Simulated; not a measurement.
Results of a calculation; reference values are marked as such.
All-electron atom: Os8+ in [Xe] 4f14. Level of theory: scalar-relativistic Kohn-Sham, PBEsol, spin-polarised, spherical densities, finite nucleus; Fermi nuclear charge, rms radius 5.4126 fm (a radial shooting solver on a logarithmic mesh with Libxc functionals).

Local quantities along the radius. ELF = 1/(1 + alpha^2) is the electron localisation function; alpha = (tau - tau_W)/tau_unif compares the Pauli kinetic energy density with that of the uniform gas (summed over spins); r v_xc is r times the local exchange-correlation potential of spin up (hartree bohr); -r V(r) is the screened charge that the Kohn-Sham potential of spin up presents (atomic units). tau is taken from the large components.

r (bohr)	ELF	alpha	r v_xc	-r V(r)
0.0008769	0.999	0.02264	-0.1092	75.62
0.00116	0.999	0.02393	-0.1263	75.48
0.001523	0.999	0.02595	-0.1484	75.31
0.002015	0.999	0.02922	-0.1774	75.07
0.002666	0.999	0.03439	-0.2133	74.75
0.003528	0.998	0.04277	-0.2559	74.34
0.004668	0.997	0.05702	-0.3047	73.80
0.006176	0.993	0.08289	-0.3576	73.11
0.008106	0.983	0.1319	-0.4095	72.24
0.01073	0.946	0.2394	-0.4578	71.12
0.01419	0.811	0.4827	-0.4950	69.70
0.01878	0.517	0.9660	-0.5202	67.94
0.02484	0.335	1.410	-0.5525	65.77
0.03287	0.437	1.136	-0.6432	63.16
0.04315	0.670	0.7021	-0.7730	60.13
0.05709	0.736	0.5991	-0.8724	56.45
0.07554	0.529	0.9441	-0.8987	52.19
0.09995	0.346	1.376	-0.9257	47.38
0.1322	0.582	0.8474	-1.103	42.17
0.175	0.717	0.6285	-1.220	36.63
0.2297	0.411	1.197	-1.141	31.10
0.3039	0.342	1.387	-1.187	25.50
0.4021	0.688	0.6730	-1.416	20.23
0.532	0.639	0.7524	-1.412	15.79
0.7039	0.379	1.280	-1.228	12.59
0.9239	0.459	1.085	-1.157	10.63
1.222	0.655	0.7252	-1.049	9.473
1.617	0.487	1.027	-0.6993	8.765
2.14	0.081	3.362	-0.4624	8.467
2.832	0.001	26.26	-0.2147	8.215

On this mesh the ELF has minima near r = 0.025, 0.100, 0.27, 0.81 bohr, which separate the shells, and maxima near 0.057 (0.74), 0.17 (0.72), 0.46 (0.71), 1.2 (0.66).

The calculation behind this took 0.25 s on one thread (processor not recorded).
